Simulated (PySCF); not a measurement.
Species: Tc(CN)(CO)5, C6NO5Tc (singlet state).
Bonds: Tc1–C2, Tc1–C4, Tc1–C6, Tc1–C8, Tc1–C10, Tc1–C12, C2–N3, C4–O5, C6–O7, C8–O9, C10–O11, C12–O13.

Computed by this run: PySCF 2.14.0, PBE0-D3(BJ)/def2-SVP geometry optimisation, gas phase, def2 core potentials past Kr; density fitting, grid level 1; the optimiser is geomeTRIC in internal coordinates, started from a GFN2-xTB structure with every atom displaced at random (about 0.03 Å).

Step 0: E = -20114.5665 eV
```
atom  x, y, z in Å  |  force x, y, z in eV/Å
Tc1     0.0659   -0.0768   -0.1395   -1.417   4.323  -0.921
C2     -0.0522   -0.0053    1.9352    0.416  -0.487  -4.428
N3     -0.1383    0.0166    3.0597   -0.360   0.195   4.804
C4      0.0969    0.0274   -2.1222   -0.870  -0.865  -2.978
O5     -0.0325    0.0250   -3.2822    0.624   0.286   3.000
C6      1.9535    0.0092   -0.0240    6.328  -1.040   1.058
O7      3.1245   -0.0279    0.1143   -4.240   0.481  -0.647
C8     -1.9104   -0.0052   -0.0405   -7.090  -1.001   1.510
O9     -3.0913   -0.0281    0.1712    6.402   0.399  -1.355
C10    -0.0008    1.9520    0.0355    0.279   0.622   0.057
O11    -0.0068    3.0762    0.1969   -0.094  -0.567  -0.076
C12     0.0474   -1.9577    0.0080    0.202   1.899  -0.532
O13    -0.0251   -3.0576    0.1098   -0.180  -4.246   0.510
```

Step 1: E = -20115.3832 eV
```
atom  x, y, z in Å  |  force x, y, z in eV/Å
Tc1     0.0285   -0.0044   -0.1638   -0.156   0.332   0.382
C2      0.0336   -0.0007    1.9453   -0.240  -0.029  -0.453
N3      0.0158    0.0028    3.1061    0.048   0.009   0.324
C4     -0.0112    0.0274   -2.1451   -0.051  -0.122   0.182
O5     -0.1226    0.0392   -3.2813    0.137   0.038   0.023
C6      2.0133   -0.0423    0.0829    0.658   0.125  -0.261
O7      3.1404   -0.0834    0.2583   -0.813   0.016  -0.043
C8     -1.9942   -0.0116   -0.1001    0.333  -0.077   0.326
O9     -3.1213   -0.0234    0.0392    0.149   0.014  -0.167
C10    -0.0145    2.0287    0.0103    0.157  -0.834  -0.143
O11    -0.0252    3.1487    0.1721   -0.045   0.195   0.017
C12     0.0580   -2.0036   -0.0119   -0.280   0.569  -0.266
O13     0.0299   -3.1295    0.1103    0.103  -0.236   0.078
```

Problem. Estimate the geometry and energy of step 2. (The exact step hangs on the optimiser's Hessian estimate; all steps are aligned on step 1, rigid shifts and turns removed.)

Solution. E = -20115.4132 eV, largest force 0.851 eV/Å
```
atom  x, y, z in Å  |  force x, y, z in eV/Å
Tc1     0.0266   -0.0049   -0.1376    0.150   0.034  -0.095
C2     -0.1205   -0.0037    1.9602    0.238  -0.021   0.330
N3     -0.2132    0.0018    3.1227   -0.011   0.000  -0.330
C4      0.0617    0.0147   -2.1075   -0.299  -0.019   0.310
O5      0.0209    0.0305   -3.2455    0.114   0.005  -0.331
C6      2.0262    0.0355   -0.0628   -0.673  -0.226   0.320
O7      3.1537    0.0432    0.0249    0.550   0.063  -0.065
C8     -1.9699   -0.0545    0.0054    0.815   0.185  -0.159
O9     -3.0866   -0.0831    0.1609   -0.795  -0.052   0.058
C10     0.0653    1.9896    0.0246   -0.215  -0.328  -0.016
O11     0.0914    3.1112    0.1796    0.046   0.245  -0.002
C12     0.0059   -2.0013   -0.0110    0.039  -0.142   0.018
O13    -0.0309   -3.1313    0.1084    0.039   0.256  -0.037
```

The energy changes by -0.0301 eV. The first-order estimate −F·Δx gives -0.1872 eV and the mean of the old and new forces, exact on a quadratic surface, -0.0331 eV. The step makes an angle of 79° with the force vector and moves no atom by more than 0.266 Å.

What follows is the cost of the whole optimisation. Time: 3.5 min; peak memory 1.2 GiB. Hardware: Intel Xeon Platinum 8488C, one thread (shared host).
